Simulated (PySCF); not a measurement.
Compound: C5H6O2.
SMILES with atom numbers: `[OH:1][CH2:2][c:3]1[cH:4][cH:5][cH:6][o:7]1` (hydrogens: H8 on O1; H9, H10 on C2; H11 on C4; H12 on C5; H13 on C6)

The same species was optimised twice, with GFN2-xTB and with PBE0-D3(BJ)/def2-SVP (PySCF), and the same property calculations (PySCF, gas phase) were run on both structures.

| coordinate | GFN2-xTB | PBE0-D3(BJ)/def2-SVP | change |
| --- | --- | --- | --- |
| C4–C5 (Å) | 1.417 | 1.431 | +0.014 |
| C2–C3 (Å) | 1.496 | 1.488 | -0.008 |
| O1–C2 (Å) | 1.410 | 1.403 | -0.007 |
| C6–O7 (Å) | 1.344 | 1.350 | +0.006 |
| C5–C6 (Å) | 1.358 | 1.362 | +0.004 |
| C3–O7 (Å) | 1.354 | 1.356 | +0.002 |
| C3–C4 (Å) | 1.363 | 1.364 | +0.001 |
| C2–C3–C4 (°) | 132.3 | 134.7 | +2.4 |
| C2–C3–O7 (°) | 117.8 | 115.6 | -2.2 |
| C3–O7–C6 (°) | 107.2 | 107.8 | +0.6 |
| O1–C2–C3 (°) | 112.7 | 113.1 | +0.4 |
| C5–C6–O7 (°) | 110.7 | 110.3 | -0.4 |
| C4–C3–O7 (°) | 109.9 | 109.7 | -0.2 |
| C4–C5–C6 (°) | 105.9 | 105.9 | 0.0 |
| C3–C4–C5 (°) | 106.3 | 106.3 | 0.0 |
| O1–C2–C3–C4 (°) | -114 | -121 | -7 |

Rotational constants: A = 7096, B = 1970, C = 1665 MHz (GFN2-xTB) against A = 7105, B = 1989, C = 1662 MHz (PBE0-D3(BJ)/def2-SVP). Point groups within 0.08 Å: C1 and C1.

On the GFN2-xTB structure: HOMO (eV) -6.66 [PBE0/pcSseg-1]; LUMO (eV) 0.09 [PBE0/pcSseg-1]; dipole (D) 1.63 [PBE0/pcSseg-1]; GIAO shielding of O1 (ppm) 294.1 [PBE0/pcSseg-1]; GIAO shielding of C2 (ppm) 123.7 [PBE0/pcSseg-1]; GIAO shielding of C3 (ppm) 25.5 [PBE0/pcSseg-1]; GIAO shielding of C4 (ppm) 72.2 [PBE0/pcSseg-1]; GIAO shielding of C5 (ppm) 69.5 [PBE0/pcSseg-1]; GIAO shielding of C6 (ppm) 40.0 [PBE0/pcSseg-1]; GIAO shielding of O7 (ppm) 38.1 [PBE0/pcSseg-1].

Problem. What do these properties become on the PBE0-D3(BJ)/def2-SVP structure?

Solution. 
```
                                    property          level  on GFN2-xTB  on PBE0-D3(BJ)/def2-SVP  change
                                   HOMO (eV)  PBE0/pcSseg-1        -6.66                    -6.68   -0.02
                                   LUMO (eV)  PBE0/pcSseg-1         0.09                     0.09    0.00
                                  dipole (D)  PBE0/pcSseg-1         1.63                     1.67   +0.04
energy, GFN2-xTB geometry as zero (kcal/mol)  PBE0/pcSseg-1          0.0                     -0.4    -0.4
                  GIAO shielding of O1 (ppm)  PBE0/pcSseg-1        294.1                    299.5    +5.4
                  GIAO shielding of C2 (ppm)  PBE0/pcSseg-1        123.7                    124.3    +0.6
                  GIAO shielding of C3 (ppm)  PBE0/pcSseg-1         25.5                     25.2    -0.3
                  GIAO shielding of C4 (ppm)  PBE0/pcSseg-1         72.2                     72.7    +0.5
                  GIAO shielding of C5 (ppm)  PBE0/pcSseg-1         69.5                     68.2    -1.3
                  GIAO shielding of C6 (ppm)  PBE0/pcSseg-1         40.0                     38.5    -1.5
                  GIAO shielding of O7 (ppm)  PBE0/pcSseg-1         38.1                     34.5    -3.6
```

The heavy atoms differ by 0.049 Å rms after alignment. Among bonds between heavy atoms C4–C5 changes most (+0.014 Å). Changes are differences of the printed values. Neither structure is proved a minimum here.

The values belong to the conformer `[OH:1][CH2:2][c:3]1[cH:4][cH:5][cH:6][o:7]1`: O1–C2–C3–C4 -121°, H–O1–C2–C3 -54°.

Wall-clock times with 13 atoms in the input: PBE0/pcSseg-1 NMR shielding (2 runs), 11 s each; PBE0-D3(BJ)/def2-SVP geometry optimisation, 36 s. They ran on one thread (processor not recorded). The times give a sense of scale, and aren't a controlled comparison.
